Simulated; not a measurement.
Results of a calculation; reference values are marked as such.
Species: Po60+. Configuration: [Ar] 3d6 (the NIST ground configuration).

Level of theory: scalar-relativistic Kohn-Sham, LB94 model potential, spin-polarised, spherical densities, finite nucleus; open shells are filled with parallel spins first (spin-orbit coupling, left out, can overturn this in heavy ions); Fermi nuclear charge, rms radius 5.5628 fm (a radial shooting solver on a logarithmic mesh with Libxc functionals).

Energy parts (Ry):
kinetic: 43528.3667
electron-nucleus: -85680.2943
Hartree: 5143.1145
(The LB94 potential has no energy functional, so no total or exchange-correlation energy is given.)

Orbitals (lengths in bohr, moments of r in powers of bohr):
1s up: occ. 1; eigenvalue (Ry) -7175.373; <1/r> 105.3
1s down: occ. 1; eigenvalue (Ry) -7175.426; <1/r> 105.3
2s up: occ. 1; eigenvalue (Ry) -1538.327; <1/r> 24.86
2s down: occ. 1; eigenvalue (Ry) -1538.216; <1/r> 24.87
2p up: occ. 3; eigenvalue (Ry) -1357.487; <1/r> 21.66
2p down: occ. 3; eigenvalue (Ry) -1357.442; <1/r> 21.68
3s up: occ. 1; eigenvalue (Ry) -572.8648; <1/r> 9.560
3s down: occ. 1; eigenvalue (Ry) -570.9958; <1/r> 9.543
3p up: occ. 3; eigenvalue (Ry) -520.6902; <1/r> 8.654
3p down: occ. 3; eigenvalue (Ry) -518.8485; <1/r> 8.640
3d up: occ. 5; eigenvalue (Ry) -474.2229; <1/r> 8.121
3d down: occ. 1; eigenvalue (Ry) -472.3929; <1/r> 8.123

The highest occupied level is 3d down at -6427.2 eV. The density falls to 0.001 e/bohr^3 at r = 0.54 bohr. Spin moment in Bohr magnetons: 4. The spin density at the nucleus is -12.1 e/bohr^3 (1s 24.4, 2s -228.3, 3s 191.8).

Timing: the run behind this took 0.1 s on one thread (processor not recorded).
